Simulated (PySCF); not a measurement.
# Predicted spectroscopic data

[PySCF 2.14.0 with density-fitted response routines: PBE0/pcSseg-1 with gauge-including orbitals; geometry from GFN2-xTB; one conformer; one averaged value for each set of equivalent atoms; isolated molecule; non-relativistic]

Chemical shifts δ = σref − σ; TMS for 1H, 13C, all at this level. Splittings of carbon signals by F and P are missing where no couplings were computed. Where no couplings were computed, multiplicities follow the n + 1 count of equivalent neighbours, and m marks all less simple cases (inequivalent or close neighbours, rings, F or P nearby). Shifts are as computed. Against solution values, carbons near 30 ppm lie about +3 ppm off and those near 130 ppm about +5 ppm; carbons on Cl a further +6 ppm. Of 1309 compounds with measured shifts, 239 miss one by over three times the rms of a fit or turn the order of signals round; such compounds aren't used in these exercises. Carbons bonded to Cl come out too deshielded.

Compound 1 (C5H12Si2). 1H NMR (400 MHz, computed): δ 4.37 (d, 2H), 4.25 (s, 3H), 1.25 (d, 6H), 1.07 (m, 1H). 13C{1H} NMR (computed): δ 117.7, 113.9, 20.8, 17.0. Structure: SMILES CC(C)[SiH2]C#C[SiH3].

Compound 2 (C4H9ClOSi). 1H NMR (400 MHz, computed): δ 6.28 (d, 1H), 5.23 (m, 1H), 5.04 (s, 3H), 4.98 (m, 1H), 1.51 (d, 3H). 13C{1H} NMR (computed): δ 145.8 (CH), 123.7 (CH), 54.8 (CH), 28.5 (CH3). Structure: SMILES C[C@@H](Cl)/C=C\O[SiH3].

Compound 3 (C3H8ClFSi2). 1H NMR (400 MHz, computed): δ 5.78 (m, 1H), 5.14 (t, 2H), 4.23 (m, 3H), 2.12 (m, 2H). 13C{1H} NMR (computed): δ 169.0 (C), 129.4 (CH), 19.1 (CH2). Structure: `C(/C=C(\F)[SiH3])[SiH2]Cl`.

Time and hardware: 3 timed runs behind this (PBE0/pcSseg-1 NMR shielding; inputs of 15 to 19 atoms) took 38 to 51 s of wall time each, on one thread of Arm Neoverse N1 or Arm Neoverse V1. The hosts were shared with other jobs, which can slow a run.
